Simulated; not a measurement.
Fractional charge and spin in the 7s shell of rutherfordium: the spin-up occupation runs from 0 to 1 and the spin-down occupation from 0 to 1; the fullest corner is Rf, [Rn] 5f14 6d(up 1, down 1) 7s(up 1, down 1). Calculated with a radial shooting solver on a logarithmic mesh with Libxc functionals: scalar-relativistic Kohn-Sham, BLYP, spin-polarised, spherical densities, finite nucleus; Fermi nuclear charge, rms radius of each element as measured or else 0.836 A^(1/3) + 0.57 fm. Energy (eV) minus the two flat planes that join the four corners (they meet along the diagonal where the two added fractions sum to one electron); zero is where a piecewise linear energy would lie.

\begin{tabular}{lrrrrr}
down \ up & 0 & 0.25 & 0.5 & 0.75 & 1 \\ \hline
0 & 0.000 & -0.632 & -0.838 & -0.625 & 0.000 \\
0.25 & -0.632 & -0.801 & -0.553 & 0.104 & -0.559 \\
0.5 & -0.838 & -0.553 & 0.139 & -0.492 & -0.737 \\
0.75 & -0.625 & 0.104 & -0.492 & -0.705 & -0.546 \\
1 & 0.000 & -0.559 & -0.737 & -0.546 & 0.000 \\
\end{tabular}

Corners above the fullest one (they belong to Rf+ and the next ion): (up 1, down 0) 8.592 eV, (up 0, down 1) 8.592 eV, (up 0, down 0) 24.058 eV. With half an added electron in each spin the energy lies 0.139 eV from the planes, and with half an added electron in spin up alone -0.838 eV. The planes are only a guide here: the flat-plane condition holds for ground states with one frontier orbital, while this shell lies below other occupied shells, so the corners above the fullest one are inner-hole states and not the ground states of those ions.

Time and hardware: 15 timed runs behind this took 0.36 to 3.6 s of wall time each (median 0.39 s), on one thread (processor not recorded).
